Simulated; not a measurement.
Ionisation ladder of fermium, from Fm11+ to Fm14+. Each ion is in the ground configuration listed by NIST, and IE = E(next ion) - E(this ion). Calculated with a radial shooting solver on a logarithmic mesh with Libxc functionals: Dirac Kohn-Sham, LDA (Slater exchange, Perdew-Wang correlation), spin-unpolarised, spherical densities, finite nucleus; open shells fill j = l - 1/2 first; Fermi nuclear charge, rms radius 5.89 fm (estimated from 0.836 A^(1/3) + 0.57 fm).

species,configuration,E (hartree),"IE, Delta-SCF (eV)","IE, NIST (eV)",kind,error (eV)
Fm11+,[Hg] 5f7 6p2,-34831.6243,189.27,209,theory,-19.7
Fm12+,[Hg] 5f6 6p2,-34824.6689,215.81,237,theory,-21.2
Fm13+,[Hg] 5f5 6p2,-34816.7381,248.75,257,theory,-8.3
Fm14+,[Hg] 5f5 6p1,-34807.5967,268.11,276,theory,-7.9

Reference values: NIST Atomic Spectra Database (exp. = measured, semi-emp. = semi-empirical, theory = theoretical value adopted there). The ionisation energy per charge of the ion left behind rises most, in proportion, at Fm13+ ([Hg] 5f5 6p2), from 16.601 to 17.768 eV. Spin polarisation and multiplet splitting are left out, so open shells lie too high by an amount that depends on their filling.

Beside tabulated values, note that spin-unpolarised runs miss the spin-polarisation part of the exchange energy of open shells.

Time and hardware: 5 timed runs behind this took 0.2 to 3.9 s of wall time each (median 0.21 s), on one thread (processor not recorded).
